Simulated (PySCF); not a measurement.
Geometry:
| atom | x (Å) | y (Å) | z (Å) |
| --- | --- | --- | --- |
| O1 | -0.902 | 1.850 | 1.450 |
| S2 | -0.570 | 1.301 | 0.144 |
| O3 | -0.830 | 2.025 | -1.098 |
| C4 | -1.206 | -0.400 | -0.024 |
| C5 | 0.024 | -1.299 | 0.031 |
| C6 | 1.186 | -0.519 | -0.596 |
| C7 | 1.214 | 0.822 | 0.095 |
| F8 | 1.680 | 0.710 | 1.366 |
| H9 | -1.714 | -0.423 | -0.998 |
| H10 | -1.929 | -0.558 | 0.786 |
| H11 | -0.154 | -2.255 | -0.482 |
| H12 | 0.274 | -1.526 | 1.078 |
| H13 | 2.153 | -1.030 | -0.480 |
| H14 | 1.012 | -0.357 | -1.672 |
| H15 | 1.741 | 1.627 | -0.438 |

Geometry: PBE0-D3(BJ)/def2-SVP; GIAO shifts from PySCF 2.14, gas phase, non-relativistic, averaged over equivalent atoms.

At wB97X-D/pcSseg-1 (178 basis functions, 28 s wall time on 1 thread of an Arm Neoverse V1, shared host):
| atoms | δ (ppm) |
| --- | --- |
| O3 | 234.0 |
| O1 | 222.8 |
| S2 | 352.9 |
| C7 | 102.8 |
| C4 | 58.3 |
| C6 | 31.2 |
| C5 | 21.9 |
| F8 | -187.7 |
| H15 | 4.63 |
| H10 | 2.93 |
| H9 | 2.57 |
| H12 | 2.16 |
| H13 | 2.15 |
| H11 | 1.90 |
| H14 | 1.77 |

Scale: $^{17}$O (σref 333.19) against H2O; CS2 for $^{33}$S (σref 493.71); $^{13}$C (σref 184.54) and $^{1}$H (σref 31.38) vs TMS; CFCl3 for $^{19}$F (σref 187.16) (reference shieldings calculated alike).

**Question.** What do these become at PBE0/pcSseg-1?

**Answer.** 
```csv
atoms,δ at PBE0/pcSseg-1,change
O3,240.8,+6.8
O1,228.2,+5.4
S2,349.9,-3.0
C7,102.5,-0.3
C4,57.7,-0.6
C6,31.5,+0.3
C5,22.3,+0.4
F8,-192.5,-4.8
H15,4.63,+0.00
H10,2.93,+0.00
H9,2.59,+0.02
H12,2.21,+0.05
H13,2.18,+0.03
H11,1.94,+0.04
H14,1.84,+0.07
```

References, each an isolated molecule treated in the same way: $^{17}$O (σ = 334.56 ppm) against H2O; CS2 for $^{33}$S (σ = 495.66 ppm); $^{13}$C (σ = 184.41 ppm) and $^{1}$H (σ = 31.27 ppm) vs TMS; $^{19}$F (σ = 177.25 ppm) against CFCl3.

The largest change is at O3 (S=O oxygen). Cost: 178 basis functions, 24 s wall time on 1 thread of an Arm Neoverse V1, shared host. The order of the carbon signals is the same at both levels.

Unscaled 19F shifts against computed CFCl3 carry errors that often reach 10 to 50 ppm. Experimental scales use liquid or dissolved standards, which lie at an offset from isolated H2O (liquid H2O: subtract about 36 ppm).
